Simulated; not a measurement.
Np+, configuration [Rn] 5f4 6d1 7s1.

Calculated with a radial shooting solver on a logarithmic mesh with Libxc functionals: Dirac Kohn-Sham, PBEsol, spin-unpolarised, spherical densities, finite nucleus; open shells are shared between the two j in proportion to 2j + 1; Fermi nuclear charge, rms radius 5.7436 fm.

Energy parts (eV):
part                       energy
total                  -785122.57
kinetic                 965563.33
electron-nucleus      -2029450.68
Hartree                 291848.63
exchange-correlation    -13083.86

Orbitals (lengths in bohr, moments of r in powers of bohr; <r^-3> diverges for s and p1/2):
| orbital | occ. | eigenvalue (eV) | <r^-3> | small-component weight |
|---|---|---|---|---|
| 1s1/2 | 2 | -118703.7 | - | 1.30e-01 |
| 2s1/2 | 2 | -22268.75 | - | 3.08e-02 |
| 2p1/2 | 2 | -21506.92 | - | 3.10e-02 |
| 2p3/2 | 4 | -17470.41 | 36740 | 2.61e-02 |
| 3s1/2 | 2 | -5646.765 | - | 1.06e-02 |
| 3p1/2 | 2 | -5294.487 | - | 1.06e-02 |
| 3p3/2 | 4 | -4361.908 | 9154 | 9.12e-03 |
| 3d3/2 | 4 | -3796.484 | 1631 | 9.02e-03 |
| 3d5/2 | 6 | -3608.269 | 1247 | 8.66e-03 |
| 4s1/2 | 2 | -1453.018 | - | 3.86e-03 |
| 4p1/2 | 2 | -1292.722 | - | 3.77e-03 |
| 4p3/2 | 4 | -1048.160 | 2429 | 3.21e-03 |
| 4d3/2 | 4 | -790.9109 | 407.0 | 3.00e-03 |
| 4d5/2 | 6 | -746.0562 | 302.7 | 2.86e-03 |
| 4f5/2 | 6 | -407.7058 | 75.21 | 2.52e-03 |
| 4f7/2 | 8 | -395.9054 | 70.29 | 2.47e-03 |
| 5s1/2 | 2 | -329.9776 | - | 1.26e-03 |
| 5p1/2 | 2 | -266.9998 | - | 1.16e-03 |
| 5p3/2 | 4 | -208.2034 | 581.6 | 9.68e-04 |
| 5d3/2 | 4 | -115.4928 | 80.88 | 7.73e-04 |
| 5d5/2 | 6 | -106.7409 | 59.27 | 7.30e-04 |
| 5f5/2 | 1.71429 | -10.8730 | 6.566 | 3.29e-04 |
| 5f7/2 | 2.28571 | -9.9022 | 5.938 | 3.12e-04 |
| 6s1/2 | 2 | -55.8098 | - | 3.07e-04 |
| 6p1/2 | 2 | -37.4609 | - | 2.45e-04 |
| 6p3/2 | 4 | -27.8338 | 90.76 | 1.85e-04 |
| 6d3/2 | 0.4 | -8.3149 | 5.955 | 7.63e-05 |
| 6d5/2 | 0.6 | -7.6928 | 4.130 | 6.85e-05 |
| 7s1/2 | 1 | -9.4691 | - | 4.60e-05 |

The highest occupied level is 6d5/2 at -7.693 eV. The density falls to 0.001 e/bohr^3 at r = 4.74 bohr. For comparison, the ionisation energy in NIST's Atomic Spectra Database is 11.5 eV (semi-empirical). In exact Kohn-Sham theory the highest level is minus the ionisation energy, but local and semilocal functionals leave it too shallow, through self-interaction and a potential that decays too fast; potentials with the right tail come closer. Summed over all electrons, <r^2> = 78.69 bohr^2, which gives a Langevin (diamagnetic) susceptibility term of -62.3 x 10^-6 cm^3/mol. The electron density at the nucleus is 6.745e+06 e/bohr^3.

Beside tabulated values, note that spin-unpolarised runs miss the spin-polarisation part of the exchange energy of open shells.

Run time: the run behind this took 0.3 s on one thread (processor not recorded).
